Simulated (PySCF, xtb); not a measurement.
CH6Cl2Si2, SMILES Cl[Si]([SiH3])(C)Cl.

Harmonic wavenumbers (cm⁻¹) from GFN2-xTB (xtb) at its own minimum, in rising order: 32, 91, 101, 111, 153, 162, 179, 355, 446, 452, 473, 506, 726, 767, 788, 794, 823, 824, 1372, 1470, 1475, 2250, 2250, 2255, 3020, 3041, 3044.

**Question.** What does PBE-D3(BJ)/def2-SVP (PySCF) give at its own minimum? (An estimate is asked for; the answer gives what the named calculation found.)

**Answer.** 94, 109, 116, 161, 176, 183, 194, 379, 484, 490, 517, 557, 716, 768, 774, 834, 897, 900, 1212, 1371, 1372, 2153, 2168, 2182, 2978, 3087, 3088. Paired by order, the mean absolute difference is 50 cm⁻¹ and the zero-point energies are 40.0 and 40.0 kcal/mol.
